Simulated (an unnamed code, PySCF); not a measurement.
Energy difference R1 + R2 → P1, each structure at its B3LYP-D3(BJ)/def2-TZVP stationary point, reached from a drawn start (curvature not checked).
R1: H4O4Si (SMILES O[Si](O)(O)O), charge 0, multiplicity 1.
R2: HF (SMILES F), charge 0, multiplicity 1.
P1, FH5O4Si (SMILES F.O[Si](O)(O)O) (charge 0, multiplicity 1):
```xyz
11

O      0.8721     1.4780    -1.1691
Si     0.4133     0.3684    -0.0664
O     -0.5515     1.0804     1.0267
O     -0.3779    -0.8116    -0.9353
O      1.6296    -0.3731     0.7194
H      1.0344     2.3774    -0.8743
H     -1.0535     0.5004     1.6110
H     -0.7965    -0.5203    -1.7518
H      2.1989    -0.9694     0.2269
F     -1.9268    -1.6288     1.0087
H     -1.4421    -1.5016     0.2041
```

P less R. No zero-point or thermal terms. One arrangement of each flexible species, with no search for the lowest. No counterpoise correction.

Frozen-core correlation throughout. CBS: X⁻³ extrapolation of the correlation energy, Hartree–Fock from the larger set.

The values were computed with the unnamed code (Gaussian basis) for Hartree–Fock, density functionals and correlated methods; PySCF for the D3/D4 terms. No computed number here is a measurement.

Predict the reaction energy from B3LYP-D3(BJ)/def2-TZVPPD.

-389 meV

Predict the reaction energy from MP2/CBS(aug-cc-pV(T+d)Z, aug-cc-pV(Q+d)Z) + ΔCCSD(T)/aug-cc-pV(D+d)Z.

-365 meV

Estimate the reaction energy that CAM-B3LYP-D3(BJ)/def2-TZVPPD returns for this input.

-410 meV

The unnamed code is an electronic-structure program.
